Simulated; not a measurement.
At49.5+, configuration [Ar] 3d(3/2: 4, 5/2: 5.5) 4s2 4p6 (fractional occupations, a model configuration). Method: Dirac Kohn-Sham, PBE, spin-unpolarised, spherical densities, point nucleus; computed with a radial shooting solver on a logarithmic mesh with Libxc functionals.

Normalised radial functions P(r) = r R(r) (large component), r in bohr:

| r | 3p1/2 | 4s1/2 | 4p1/2 |
|---|---|---|---|
| 0.001535 | 0.1024 | 0.3471 | 0.0596 |
| 0.001731 | 0.1158 | 0.3735 | 0.0674 |
| 0.001952 | 0.1312 | 0.4007 | 0.0764 |
| 0.0022 | 0.1490 | 0.4285 | 0.0867 |
| 0.002481 | 0.1695 | 0.4565 | 0.0986 |
| 0.002797 | 0.1932 | 0.4843 | 0.1124 |
| 0.003154 | 0.2205 | 0.5112 | 0.1283 |
| 0.003556 | 0.2520 | 0.5364 | 0.1466 |
| 0.003977 | 0.2859 | 0.5576 | 0.1663 |
| 0.004485 | 0.3274 | 0.5767 | 0.1904 |
| 0.005056 | 0.3752 | 0.5908 | 0.2182 |
| 0.005701 | 0.4300 | 0.5984 | 0.2499 |
| 0.006428 | 0.4925 | 0.5977 | 0.2861 |
| 0.007247 | 0.5634 | 0.5868 | 0.3271 |
| 0.008171 | 0.6433 | 0.5635 | 0.3731 |
| 0.009213 | 0.7324 | 0.5258 | 0.4244 |
| 0.01039 | 0.8308 | 0.4715 | 0.4808 |
| 0.01171 | 0.9378 | 0.3989 | 0.5419 |
| 0.01321 | 1.0520 | 0.3065 | 0.6067 |
| 0.01477 | 1.1630 | 0.2021 | 0.6692 |
| 0.01665 | 1.2834 | 0.0712 | 0.7360 |
| 0.01878 | 1.4000 | -0.0770 | 0.7996 |
| 0.02117 | 1.5059 | -0.2384 | 0.8554 |
| 0.02387 | 1.5921 | -0.4062 | 0.8978 |
| 0.02691 | 1.6476 | -0.5706 | 0.9199 |
| 0.03035 | 1.6596 | -0.7192 | 0.9137 |
| 0.03421 | 1.6140 | -0.8368 | 0.8709 |
| 0.03858 | 1.4970 | -0.9063 | 0.7831 |
| 0.04349 | 1.2961 | -0.9105 | 0.6435 |
| 0.04865 | 1.0254 | -0.8423 | 0.4630 |
| 0.05485 | 0.6442 | -0.6824 | 0.2172 |
| 0.06185 | 0.1754 | -0.4318 | -0.0750 |
| 0.06973 | -0.3629 | -0.1018 | -0.3962 |
| 0.07862 | -0.9401 | 0.2810 | -0.7193 |
| 0.08864 | -1.5136 | 0.6736 | -1.0074 |
| 0.09995 | -2.0330 | 1.0192 | -1.2168 |
| 0.1127 | -2.4455 | 1.2537 | -1.3026 |
| 0.1271 | -2.7052 | 1.3170 | -1.2267 |
| 0.1433 | -2.7825 | 1.1665 | -0.9682 |
| 0.1615 | -2.6718 | 0.7925 | -0.5332 |
| 0.1807 | -2.4183 | 0.2701 | -0.0020 |
| 0.2037 | -2.0296 | -0.4033 | 0.6344 |
| 0.2297 | -1.5805 | -1.0873 | 1.2486 |
| 0.259 | -1.1357 | -1.6608 | 1.7416 |
| 0.292 | -0.7476 | -2.0217 | 2.0328 |
| 0.3292 | -0.4468 | -2.1146 | 2.0811 |
| 0.3712 | -0.2398 | -1.9488 | 1.8996 |
| 0.4185 | -0.1142 | -1.5951 | 1.5525 |
| 0.4718 | -0.0475 | -1.1596 | 1.1342 |
| 0.532 | -0.0170 | -0.7454 | 0.7366 |
| 0.595 | -0.0056 | -0.4383 | 0.4393 |
| 0.6709 | -0.0014 | -0.2160 | 0.2208 |
| 0.7564 | -0.0003 | -0.0909 | 0.0952 |
| 0.8529 | 0.0000 | -0.0321 | 0.0346 |
| 0.9616 | 0.0000 | -0.0093 | 0.0104 |
| 1.084 | 0.0000 | -0.0022 | 0.0025 |

3p1/2: eigenvalue -6457.4 eV, 1 radial node at r = 0.0644 bohr, <r> = 0.153 bohr, 90 % of the charge inside 0.231 bohr. 4s1/2: eigenvalue -3184.4 eV, 3 radial nodes at r = 0.0177, 0.0721, 0.190 bohr, <r> = 0.326 bohr, 90 % of the charge inside 0.462 bohr. 4p1/2: eigenvalue -3057.0 eV, 2 radial nodes at r = 0.0601, 0.181 bohr, <r> = 0.322 bohr, 90 % of the charge inside 0.461 bohr.

Time and hardware: the calculation behind this needed 0.13 s of wall time on one thread (processor not recorded).
